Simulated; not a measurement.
`BCCO` + `[CH3][GeH]([NH2])[F]` → `B[NH][GeH]([CH3])[F]` + `CCO`  (ligand exchange at a B–C bond)

Isolated molecules relaxed with PBE0-D4/def2-TZVP; ΔE leaves out vibrations. CCSD(T)/CBS is the MP2 limit (def2-TZVPP, def2-QZVPP) plus CCSD(T) − MP2 in def2-TZVPP, frozen cores. Functionals use def2-TZVPP. For Ge outer-core shells are correlated without core-valence functions, which leaves a few kJ/mol of doubt a bond. Scalar relativity is left out up to krypton. One conformer a species, not always the lowest.

```csv
level,ΔE (eV)
r2SCANh-D4,-1.45
MP2/CBS(def2),-1.46
```

Question: What does CCSD(T)/CBS give? (Best estimate.)

Answer: The calculation gave: -1.46 eV. The listed levels differ from it by 0.01, 0.00 eV.

Largest T1 diagnostic among the species: 0.012.

At CCSD(T), def2-SVP lies −0.19 eV from the extrapolated value and def2-TZVPP −0.03 eV. Leaving LDA and LC-ωPBE aside and taking each functional with its dispersion term where it has one, the values, not all of them listed here, spread over 0.07 eV, from BLYP-D4 to ωB97X-V. LDA lies −0.04 eV from PBE without D4.

CCSD(T)/CBS has its own doubt, a few kJ/mol and more with outer-core shells, so smaller differences from it don't rank the levels.

Wall times of runs on species here (9 to 12 atoms): BLYP-D4/def2-TZVPP single point (4 runs), 1.4 to 2.9 s each; CCSD(T)/def2-TZVPP single point (4 runs), 30 s to 5.2 min each. They ran on 2 to 4 threads of various AMD EPYC, Arm Neoverse and Intel Xeon processors (where recorded). Some hosts were shared, and the program was a development build.
